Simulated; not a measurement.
Species: Os3+. Configuration: [Kr] 4d10 4f14 5s2 5p5 5d5 6d1 (not the ground configuration).

All-electron calculation, scalar-relativistic Kohn-Sham, PBE, spin-polarised, spherical densities, finite nucleus; open shells are filled with parallel spins first (spin-orbit coupling, left out, can overturn this in heavy ions); Fermi nuclear charge, rms radius 5.4126 fm. Program: a radial shooting solver on a logarithmic mesh with Libxc functionals.

Energy parts (hartree):
total: -17246.3552
kinetic: 19107.6282
electron-nucleus: -42628.5350
Hartree: 6611.5655
exchange-correlation: -337.0139

Orbitals (lengths in bohr, moments of r in powers of bohr):
\begin{tabular}{lrrr}
orbital & occ. & eigenvalue (hartree) & <r^4> \\ \hline
1s up & 1 & -2715.339 & 5.124e-07 \\
1s down & 1 & -2715.335 & 5.124e-07 \\
2s up & 1 & -474.1933 & 0.00007627 \\
2s down & 1 & -474.1773 & 0.00007627 \\
2p up & 3 & -413.2169 & 0.00006063 \\
2p down & 3 & -413.2023 & 0.00006063 \\
3s up & 1 & -111.5104 & 0.002784 \\
3s down & 1 & -111.5034 & 0.002783 \\
3p up & 3 & -93.59717 & 0.003018 \\
3p down & 3 & -93.58910 & 0.003018 \\
3d up & 5 & -73.55586 & 0.002326 \\
3d down & 5 & -73.54340 & 0.002326 \\
4s up & 1 & -24.72941 & 0.06416 \\
4s down & 1 & -24.71157 & 0.06412 \\
4p up & 3 & -18.85145 & 0.08562 \\
4p down & 3 & -18.83422 & 0.08541 \\
4d up & 5 & -11.54558 & 0.1229 \\
4d down & 5 & -11.52489 & 0.1218 \\
4f up & 7 & -3.42883 & 0.3160 \\
4f down & 7 & -3.39329 & 0.2951 \\
5s up & 1 & -4.88935 & 1.816 \\
5s down & 1 & -4.74088 & 1.761 \\
5p up & 3 & -3.37507 & 3.252 \\
5p down & 2 & -3.19801 & 3.203 \\
5d up & 5 & -1.61419 & 11.18 \\
5d down & 0 & -1.42440 & 12.05 \\
6d up & 1 & -0.58243 & 428.7 \\
\end{tabular}

The highest occupied level is 6d up at -15.849 eV. The configuration is held as typed, so some empty levels lie below it. Spin moment in Bohr magnetons: 7. Summed over all electrons, <r^2> = 50.83 bohr^2, which gives a Langevin (diamagnetic) susceptibility term of -40.3 x 10^-6 cm^3/mol. The electron density at the nucleus is 1.789e+06 e/bohr^3 (large components only).

The calculation behind this took 0.29 s of wall time on one thread (processor not recorded).
